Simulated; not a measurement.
Results of a calculation; reference values are marked as such.
Species: Po. Configuration: [Hg] 6p(up 3, down 1).

Code: a radial shooting solver on a logarithmic mesh with Libxc functionals. Model: non-relativistic Kohn-Sham, PBE, spin-polarised, spherical densities, point nucleus; relativity is left out, which matters for an element this heavy.

Energy parts (hartree):
part                       energy
total                 -20680.2532
kinetic                20675.5851
electron-nucleus      -49180.5229
Hartree                 8201.6345
exchange-correlation    -376.9499

Orbitals (lengths in bohr, moments of r in powers of bohr):
orbital  occ.  eigenvalue (hartree)   <1/r>
1s up       1             -3052.992   83.45
1s down     1             -3052.991   83.45
2s up       1             -517.5352   19.70
2s down     1             -517.5349   19.70
2p up       3             -498.8837   19.74
2p down     3             -498.8829   19.74
3s up       1             -124.8385   7.683
3s down     1             -124.8379   7.683
3p up       3             -115.9130   7.642
3p down     3             -115.9123   7.642
3d up       5             -99.25156   7.581
3d down     5             -99.25091   7.581
4s up       1             -28.46569   3.405
4s down     1             -28.46461   3.405
4p up       3             -24.50491   3.322
4p down     3             -24.50373   3.322
4d up       5             -17.17604   3.152
4d down     5             -17.17479   3.152
4f up       7              -7.19121   2.859
4f down     7              -7.18985   2.860
5s up       1              -5.02774   1.482
5s down     1              -5.02458   1.482
5p up       3              -3.65368   1.380
5p down     3              -3.65035   1.380
5d up       5              -1.38361   1.130
5d down     5              -1.37711   1.134
6s up       1              -0.50172  0.5439
6s down     1              -0.46042  0.5481
6p up       3              -0.22948  0.4416
6p down     1              -0.18704  0.4369

The highest occupied level is 6p down at -5.090 eV. Virial ratio -V/T = 2.00023. Spin moment in Bohr magnetons: 2. The electron density at the nucleus is 4.264e+05 e/bohr^3. The density falls to 0.001 e/bohr^3 at r = 4.80 bohr. Summed over all electrons, <r^2> = 80.46 bohr^2, which gives a Langevin (diamagnetic) susceptibility term of -63.7 x 10^-6 cm^3/mol.

Run time: the calculation behind this took 0.24 s on one thread (processor not recorded).
